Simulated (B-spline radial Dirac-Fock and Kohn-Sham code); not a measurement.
## Photoabsorption cross section of Hs⁺ by shell

System: hassium as Hs⁺ in the configuration 1s2 2s2 2p6 3s2 3p6 3d10 4s2 4p6 4d10 4f14 5s2 5p6 5d10 5f14 6s2 6p6 6d5 7s2 (predicted ground configuration).

The computed values come from a radial finite-basis atomic code: independent-particle photoionisation in a Dirac-Hartree-Slater potential with a Latter tail, all multipoles, thresholds from Dirac-Fock ΔSCF.

Computed thresholds (eV): K 173047.6, L1 34781.7, L2 33724.0, L3 25006.5, M1 9312.8, M2 8821.3, M3 6716.8, M4 5970.7, M5 5598.1, N1 2649.8, N2 2415.3, N3 1820.4, N4 1458.4, N5 1358.5, N6 881.3, N7 853.2, O1 679.5, O2 576.5, O3 414.4, O4 263.2, O5 239.4, O6 62.11, O7 57.71, P1 126.7, P2 89.91, P3 58.27, P4 18.94, P5 17.08, Q1 17.54.

```csv
photon energy (eV),total (b),K (%),L (%),M (%),N (%),O (%),P (%),Q (%)
28.5,2.747e+07,–,–,–,–,–,97.5,2.5
39.6,1.171e+07,–,–,–,–,–,97.7,2.3
56.7,4.044e+06,–,–,–,–,–,96.8,3.2
64.2,6.959e+06,–,–,–,–,22.3,76.3,1.4
64.9,6.801e+06,–,–,–,–,23.2,75.4,1.4
182,1.003e+07,–,–,–,–,93.8,6.0,0.1
340,723400,–,–,–,–,77.2,22.2,0.6
360,722600,–,–,–,–,79.2,20.3,0.5
386,755900,–,–,–,–,82.2,17.3,0.4
692,1.088e+06,–,–,–,–,94.5,5.4,0.1
943,3.060e+06,–,–,–,73.9,24.8,1.3,0.0
1000,4.372e+06,–,–,–,83.0,16.1,0.8,0.0
1280,2.642e+06,–,–,–,80.2,18.8,1.0,0.0
1400,2.477e+06,–,–,–,81.7,17.4,0.9,0.0
4160,280800,–,–,–,80.8,17.7,1.4,0.0
4400,246200,–,–,–,80.6,17.9,1.5,0.0
5630,279900,–,–,50.9,39.2,9.0,0.8,0.0
8110,191600,–,–,70.4,23.3,5.6,0.6,0.0
17700,29590,–,–,72.7,21.0,5.5,0.8,0.0
18400,26820,–,–,72.7,21.0,5.5,0.8,0.0
26200,24320,–,55.2,32.5,9.4,2.5,0.4,0.0
27300,21810,–,55.1,32.6,9.4,2.5,0.4,0.0
86600,1908,–,74.1,18.7,5.4,1.5,0.3,0.0
153000,435.4,–,74.3,18.6,5.3,1.5,0.3,0.0
```

Run: 14 s of CPU time on 1 thread of Neoverse-N1 (shared host), peak memory 0.55 GiB.
